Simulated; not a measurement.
Values are calculated unless marked as measured or tabulated.
Ionisation ladder of nobelium, from No to No21+. Each ion is in the ground configuration listed by NIST, and IE = E(next ion) - E(this ion). Code: a radial shooting solver on a logarithmic mesh with Libxc functionals. Model: scalar-relativistic Kohn-Sham, PBE, spin-polarised, spherical densities, finite nucleus; open shells are filled with parallel spins first (spin-orbit coupling, left out, can overturn this in heavy ions); Fermi nuclear charge, rms radius 5.9 fm (estimated from 0.836 A^(1/3) + 0.57 fm).

| species | configuration | IE, Delta-SCF (eV) | -e(HOMO) (eV) | HOMO | <r> HOMO (bohr) | IE, NIST (eV) | kind | error (eV) |
|---|---|---|---|---|---|---|---|---|
| No | [Rn] 5f14 7s2 | 6.679 | 4.115 | 7s | 3.77 | 6.626 | exp. | +0.053 |
| No+ | [Rn] 5f14 7s1 | 13.087 | 10.101 | 7s up | 3.40 | 12.93 | theory | +0.157 |
| No2+ | [Rn] 5f14 | 28.580 | 20.946 | 5f | 1.05 | 25.8 | semi-emp. | +2.780 |
| No3+ | [Rn] 5f13 | 44.797 | 36.391 | 5f down | 1.01 | 41.5 | semi-emp. | +3.297 |
| No4+ | [Rn] 5f12 | 62.358 | 53.322 | 5f down | 0.976 | 60 | theory | +2.358 |
| No5+ | [Rn] 5f11 | 81.066 | 71.484 | 5f down | 0.949 | 74 | theory | +7.066 |
| No6+ | [Rn] 5f10 | 100.78 | 90.720 | 5f down | 0.925 | 97 | theory | +3.8 |
| No7+ | [Rn] 5f9 | 121.42 | 110.91 | 5f down | 0.904 | 119 | theory | +2.4 |
| No8+ | [Rn] 5f8 | 142.88 | 131.98 | 5f down | 0.885 | 140 | theory | +2.9 |
| No9+ | [Rn] 5f7 | 171.05 | 154.21 | 6p down | 1.30 | 170 | theory | +1.0 |
| No10+ | [Rn] 5f6 | 194.51 | 173.62 | 6p down | 1.27 | 187 | theory | +7.5 |
| No11+ | [Rn] 5f5 | 218.68 | 193.59 | 6p down | 1.25 | 216 | theory | +2.7 |
| No12+ | [Rn] 5f4 | 171.25 | 214.08 | 6p down | 1.22 | 246 | theory | -74.7 |
| No13+ | [Hg] 5f7 6p2 | 237.53 | 228.80 | 6p up | 1.22 | 267 | theory | -29.5 |
| No14+ | [Hg] 5f7 6p1 | 255.50 | 246.70 | 6p up | 1.21 | 285 | theory | -29.5 |
| No15+ | [Hg] 5f7 | 293.62 | 280.64 | 5f up | 0.819 | 312 | theory | -18.4 |
| No16+ | [Hg] 5f6 | 320.08 | 306.80 | 5f up | 0.805 | 341 | theory | -20.9 |
| No17+ | [Hg] 5f5 | 347.15 | 333.58 | 5f up | 0.793 | 367 | theory | -19.9 |
| No18+ | [Hg] 5f4 | 374.79 | 360.94 | 5f up | 0.781 | 394 | theory | -19.2 |
| No19+ | [Hg] 5f3 | 402.99 | 388.88 | 5f up | 0.769 | 422 | theory | -19.0 |
| No20+ | [Hg] 5f2 | 431.73 | 417.37 | 5f up | 0.758 | 448 | theory | -16.3 |
| No21+ | [Hg] 5f1 | 460.98 | 446.38 | 5f up | 0.747 | 475 | theory | -14.0 |

Reference values: NIST Atomic Spectra Database (exp. = measured, semi-emp. = semi-empirical, theory = theoretical value adopted there). The ionisation energy per charge of the ion left behind rises most, in proportion, at No2+ ([Rn] 5f14), from 6.544 to 9.527 eV. Against the entries that are not theoretical the mean signed error is +6.5 % and the largest +10.8 %. Open shells are spherical and high-spin; term and fine-structure splittings are not resolved. Spin-orbit splitting is averaged out at the scalar-relativistic level. Where the value falls from one ion to the next, the NIST configurations are not the lowest of this model.

Time and hardware: 23 timed runs behind this took 0.32 to 0.41 s of wall time each (median 0.34 s), on one thread (processor not recorded).
